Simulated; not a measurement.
Cu III, 27 electrons, occupied as [Ne] 3p6 3d9 4d2 (not the ground configuration).

All-electron calculation, non-relativistic Kohn-Sham, PBE, spin-unpolarised, spherical densities, point nucleus. Program: a radial shooting solver on a logarithmic mesh with Libxc functionals.

Energy parts (eV):
| part | energy |
|---|---|
| total | -44325.124 |
| kinetic | 44295.267 |
| electron-nucleus | -104829.478 |
| Hartree | 17970.013 |
| exchange-correlation | -1760.926 |

Orbitals (lengths in bohr, moments of r in powers of bohr):
orbital  occ.  eigenvalue (eV)     <r^2>      <r>
1s          2        -8809.129  0.003749  0.05289
2s          2        -1096.657   0.06706   0.2385
2p          6        -968.9227   0.05281   0.2076
3p          6        -123.3482    0.6222   0.7285
3d          9         -54.7301    0.8035   0.8021
4d          2         -12.2433     12.81    3.351

The highest occupied level is 4d at -12.243 eV. Virial ratio -V/T = 2.00067.

Time and hardware: the run behind this took 0.06 s on one thread (processor not recorded).
